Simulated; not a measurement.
Computed order of ionisation of actinium. At each step one electron was removed from each of the four highest sub-shells of the ion before, moves of one valence electron (up to charge 6) and the configuration listed by NIST were tried, and the lowest configuration was kept. Code: a radial shooting solver on a logarithmic mesh with Libxc functionals. Model: Dirac Kohn-Sham, PBE, spin-unpolarised, spherical densities, finite nucleus; Fermi nuclear charge, rms radius of each element as measured or else 0.836 A^(1/3) + 0.57 fm. Sub-shells are occupied by j as written (lower j first in brackets).

[
 {"species": "Ac", "lowest configuration found": "[Rn] 6d(3/2: 1, 5/2: 0) 7s2", "NIST configuration": "same", "margin to the next tried (eV)": "1.171", "IE (eV)": "5.339", "NIST IE (eV)": "5.380", "kind": "exp."},
 {"species": "Ac+", "lowest configuration found": "[Rn] 7s2", "NIST configuration": "same", "margin to the next tried (eV)": "0.865", "IE (eV)": "11.911", "NIST IE (eV)": "11.75", "kind": "semi-emp."},
 {"species": "Ac2+", "lowest configuration found": "[Rn] 7s1", "NIST configuration": "same", "margin to the next tried (eV)": "0.134", "IE (eV)": "17.490", "NIST IE (eV)": "17.44", "kind": "semi-emp."},
 {"species": "Ac3+", "lowest configuration found": "[Rn]", "NIST configuration": "same", "margin to the next tried (eV)": "19.625", "IE (eV)": "44.773", "NIST IE (eV)": "45", "kind": "semi-emp."},
 {"species": "Ac4+", "lowest configuration found": "[Hg] 6p(1/2: 2, 3/2: 3)", "NIST configuration": "same", "margin to the next tried (eV)": "7.550", "IE (eV)": "55.954", "NIST IE (eV)": "55", "kind": "theory"},
 {"species": "Ac5+", "lowest configuration found": "[Hg] 6p(1/2: 2, 3/2: 2)", "NIST configuration": "same", "margin to the next tried (eV)": "8.045", "IE (eV)": "67.545", "NIST IE (eV)": "67", "kind": "theory"},
 {"species": "Ac6+", "lowest configuration found": "[Hg] 6p(1/2: 2, 3/2: 1)", "NIST configuration": "same", "margin to the next tried (eV)": "8.559", "IE (eV)": "79.500", "NIST IE (eV)": "79", "kind": "theory"},
 {"species": "Ac7+", "lowest configuration found": "[Hg] 6p(1/2: 2, 3/2: 0)", "NIST configuration": "same", "margin to the next tried (eV)": "9.090", "IE (eV)": "101.42", "NIST IE (eV)": "99", "kind": "theory"},
 {"species": "Ac8+", "lowest configuration found": "[Hg] 6p(1/2: 1, 3/2: 0)", "NIST configuration": "same", "margin to the next tried (eV)": "17.736", "IE (eV)": "115.17", "NIST IE (eV)": "114", "kind": "theory"},
 {"species": "Ac9+", "lowest configuration found": "[Hg]", "NIST configuration": "same", "margin to the next tried (eV)": "18.246", "IE (eV)": "147.99", "NIST IE (eV)": "144", "kind": "theory"},
 {"species": "Ac10+", "lowest configuration found": "[Xe] 4f14 5d10 6s1", "NIST configuration": "same", "margin to the next tried (eV)": "49.336", "IE (eV)": "163.43", "NIST IE (eV)": "161", "kind": "theory"},
 {"species": "Ac11+", "lowest configuration found": "[Xe] 4f14 5d10", "NIST configuration": "same", "margin to the next tried (eV)": "51.876", "IE (eV)": "233.66", "NIST IE (eV)": "233", "kind": "theory"},
 {"species": "Ac12+", "lowest configuration found": "[Xe] 4f14 5d(3/2: 4, 5/2: 5)", "NIST configuration": "same", "margin to the next tried (eV)": "6.886", "IE (eV)": "257.23", "NIST IE (eV)": "255", "kind": "theory"},
 {"species": "Ac13+", "lowest configuration found": "[Xe] 4f14 5d(3/2: 4, 5/2: 4)", "NIST configuration": "same", "margin to the next tried (eV)": "7.128", "IE (eV)": "281.30", "NIST IE (eV)": "279", "kind": "theory"}
]

Reference values: NIST Atomic Spectra Database (exp. = measured, semi-emp. = semi-empirical, theory = theoretical value adopted there). Spin polarisation and multiplet splitting are left out, so open shells lie too high by an amount that depends on their filling. Tried without a valid solution: [Rn] 5f(5/2: 1, 7/2: 0) 7s2.

Beside tabulated values, note that spin-unpolarised runs miss the spin-polarisation part of the exchange energy of open shells.

Cost: 15 timed runs behind this needed 0.15 to 3.7 s of wall time each (median 0.18 s), on one thread (processor not recorded).
